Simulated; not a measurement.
Reactions of CH₈BNOSi (`CNB[SiH2]O`).

Program: an electronic-structure code. Geometries: PBE0-D4/def2-TZVP. ΔE: electronic, gas phase. CBS: MP2 limit from def2 TZ/QZ plus the TZ coupled-cluster correction, frozen cores. This one scheme is used for every species. Functionals use def2-TZVPP. Triplets are unrestricted, without spin–orbit coupling. Elements past krypton have def2 core potentials. For Br, Ge, Sn outer-core shells are correlated without core-valence functions, which leaves a few kJ/mol of doubt a bond. Scalar relativity is left out up to krypton. Each species was taken in one conformer, which may not be the lowest.

```
                                                      reaction  CCSD(T)/CBS(def2) (kJ/mol)
                                 `CNB[SiH2]O` → `CB(N)[SiH2]O`                         -71
                `CNB[SiH2]O` → `[CH2]` (triplet) + `NB[SiH2]O`                           ?
       `CNB[SiH2]O` + `CO[SiH2]S` → `CO[SiH2]S[SiH2]O` + `BNC`                        -114
                       `CNB[SiH2]O` + CH₄ → `CNB[SiH2]C` + H₂O                          86
                     `CNB[SiH2]O` + NH₃ → `NB[SiH2]O` + CH₃NH₂                          17
                                   `CNB[SiH2]O` → `BN[SiH2]OC`                           ?
   `CNB[SiH2]O` + `[GeH3][CH2]Br` → `CNBCBr` + `O[SiH2][GeH3]`                           ?
                                 `CNB[SiH2]O` → `CB(N)O[SiH3]`                        -215
            `CNB[SiH2]O` + GeH₄ → `O[SiH2][BH][GeH3]` + CH₃NH₂                         158
`CNB[SiH2]O` + `[OH][SnH2][OH]` → `O[SiH2][SnH2][OH]` + `CNBO`                        -113
```

(1) Fill in the missing values. (Estimate.)

Largest T1 diagnostic: 0.014, for `[OH][SnH2][OH]`.

Results:

(1) The calculation gave: `CNB[SiH2]O` → `[CH2]` (triplet) + `NB[SiH2]O`: +407.9 kJ/mol; `CNB[SiH2]O` → `BN[SiH2]OC`: -53.1 kJ/mol; `CNB[SiH2]O` + `[GeH3][CH2]Br` → `CNBCBr` + `O[SiH2][GeH3]`: -53.3 kJ/mol.

Wall-clock times of runs on species here (3 to 15 atoms): PBE0-D4/def2-TZVPP single point (22 runs), 0.2 to 7 s each on 2 to 4 threads, plus one NVIDIA H100 GPU for one of the runs; CCSD(T)/def2-TZVPP single point (22 runs), 0.3 s to 7.2 min each on 2 to 4 threads, plus one NVIDIA H100 GPU for 2 of the runs. They ran on various AMD EPYC, Arm Neoverse and Intel Xeon processors (where recorded). Some hosts and some GPUs were shared, so the times are rough. The program was a development build.
